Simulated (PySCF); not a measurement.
Positional isomers: styrene silyl+mercapto. Isolated molecules, 0 K electronic values unless said otherwise. One relaxed conformer stands for each flexible species; it need not be the lowest. Strings in code marks are SMILES.

Level of theory: PySCF with PBE-D3(BJ)/def2-TZVP // B3LYP-D3(BJ)/def2-SVP. All candidates: neutral, multiplicity 1. Excitations are Tamm–Dancoff values on a coarser integration grid. The basis has no diffuse functions, so Rydberg states are missing or too high.

The S1 excitation (TDA) comes out as 3.60 eV and the LUMO is -2.36 eV. The brightest of the four lowest singlets (TDA) is 4.80 eV.

Task: Name which member has these values.
A) `C=Cc1cc([SiH3])cc(S)c1` (C–C–C–C torsion -180°, C–C–S–H torsion 1°)
B) `C=Cc1cc(S)ccc1[SiH3]` (C–C–C–C torsion -23°, C–C–S–H torsion 2°)
C) `C=C([SiH3])c1ccc(S)cc1` (Si–C–C–C torsion -148°, C–C–S–H torsion -2°)
D) `C=Cc1ccc([SiH3])cc1S` (C–C–C–C torsion 32°, C–C–S–H torsion 44°)

Result: D, `C=Cc1ccc([SiH3])cc1S` (C–C–C–C torsion 32°, C–C–S–H torsion 44°). The others give `C=C([SiH3])c1ccc(S)cc1` (Si–C–C–C torsion -148°, C–C–S–H torsion -2°): 3.88 eV, -2.11 eV, 3.88 eV; `C=Cc1cc([SiH3])cc(S)c1` (C–C–C–C torsion -180°, C–C–S–H torsion 1°): 3.50 eV, -2.31 eV, 4.57 eV; `C=Cc1cc(S)ccc1[SiH3]` (C–C–C–C torsion -23°, C–C–S–H torsion 2°): 3.54 eV, -2.29 eV, 4.57 eV
